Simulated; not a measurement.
The same substitution along the group O, S, Se, Te.

Program: an electronic-structure code. Geometries: PBE0-D4/def2-TZVP. ΔE: electronic, gas phase. CCSD(T)/CBS is the MP2 limit (def2-TZVPP, def2-QZVPP) plus CCSD(T) − MP2 in def2-TZVPP, frozen cores. This one scheme is used for every species. Functionals use def2-TZVPP. Elements past krypton have def2 core potentials. For Se, Te outer-core shells are correlated without core-valence functions, which leaves a few kJ/mol of doubt a bond. Scalar relativity is left out up to krypton. Each species was taken in one conformer, which may not be the lowest.

```csv
reaction,CCSD(T)/CBS(def2) (eV)
`C#CO` + `CNCN` → `C#CN(C)CN` + H₂O,?
`C#CS` + `CNCN` → `C#CN(C)CN` + H₂S,-0.08
`C#C[SeH]` + `CNCN` → `C#CN(C)CN` + H₂Se,-0.06
`C#C[TeH]` + `CNCN` → `C#CN(C)CN` + H₂Te,0.14
```

Question: Fill in the missing values. (Best estimate.)

Answer: the program gave: `C#CO` + `CNCN` → `C#CN(C)CN` + H₂O: -0.70 eV.

Largest T1 diagnostic: 0.013, for `C#CS`.

Wall times of runs on species here: MP2/def2-QZVPP single point (4 runs), 8 to 36 s each. They ran on 2 to 4 threads of various AMD EPYC and Arm Neoverse processors. Shared hosts; development build.
